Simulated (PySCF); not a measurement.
Cl2Y, charge +1, singlet, at a GFN2-xTB geometry (such geometries of metal compounds can be far from the true shape) (the multiplicity is a formal guess) (core potentials on Y).

Here is a job for PySCF.
```python
from pyscf import gto, scf, solvent

mol = gto.Mole()
mol.atom = '''
    Y     0.540340    0.129564    0.583704
    Cl    0.613386    0.152533   -1.877962
    Cl   -1.852990   -0.449768    0.538876
'''
mol.basis = 'def2-svp'
mol.ecp = {'Y': 'def2-svp'}
mol.charge = 1
mol.spin = 0
mol.verbose = 4
mol.build()

mf = scf.RHF(mol)
mf = mf.PCM()
mf.with_solvent.method = 'IEF-PCM'
mf.with_solvent.eps = 4.7113
mf.with_solvent.lebedev_order = 11
mf.kernel()
mf.analyze()
```

What does this run give for the nuclear repulsion energy, HOMO energy, number of basis functions, total energy?


```
Quantity                           Result
-------------------------  --------------
nuclear repulsion energy      123.9881 Eh
HOMO energy                     -12.62 eV
number of basis functions              67
total energy               -956.652571 Ha
```
